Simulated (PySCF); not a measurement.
# Substituent chemical shifts

Parent skeleton `[CH3:1][CH2:2][C:3]([CH3:4])=[O:5]`; one hydrogen on atom 2 is replaced by X. Hydrogens on one atom are averaged.

Theoretical values (PySCF 2.14.0 with density-fitted response routines): GIAO PBE0/pcSseg-1 shieldings, GFN2-xTB geometry. Equivalent nuclei averaged, no solvent model, non-relativistic, a single conformation.

δ = σ(ref) − σ, references computed at the same level: 13C (186.93 ppm), 1H (31.72 ppm) vs TMS; H2O for 17O (336.08 ppm).

Parent (X = H): C1 9.5, C2 39.4, C3 211.7, C4 32.1, O5 668.0, H(C1) 1.05, H(C2) 2.32, H(C4) 2.11 ppm. Effects are Δδ = δ(X) − δ(H), positive for deshielding.

Four derivatives gave (Δδ, ppm):
```tsv
compound	C1	C2	C3	C4	O5	H(C1)	H(C2)	H(C4)
1	+11.9	+58.2	+6.4	-3.3	-8.7	+0.41	+2.59	+0.29
2	+8.8	+25.5	-2.8	+4.3	+11.9	+0.43	+1.01	+0.34
3	+4.2	+19.3	+6.1	-3.0	-8.7	+0.37	+0.82	+0.11
4	+11.2	+44.0	+6.6	-4.8	-12.7	+0.18	+1.33	+0.22
```

Question: Their substituents are CCl3, CONH2, F, OiPr. Which is which?

Answer: 1: X = F (CC(=O)[C@H](C)F); 2: X = CCl3 (CC(=O)[C@@H](C)C(Cl)(Cl)Cl); 3: X = CONH2 (CC(=O)[C@H](C)C(N)=O); 4: X = OiPr (CC(=O)[C@H](C)OC(C)C).

Unscaled 17O shifts of doubly bonded oxygen tend to come out too high, by tens of ppm or more. Experimental scales use liquid or dissolved standards, which lie at an offset from isolated H2O (liquid H2O: subtract about 36 ppm).

Time and hardware: 5 timed runs behind this (PBE0/pcSseg-1 NMR shielding; inputs of 13 to 23 atoms) took 14 to 86 s of wall time each (median 47 s), on one thread of Intel Xeon Platinum 8488C (where recorded). Some hosts were shared with other jobs, which can slow a run.
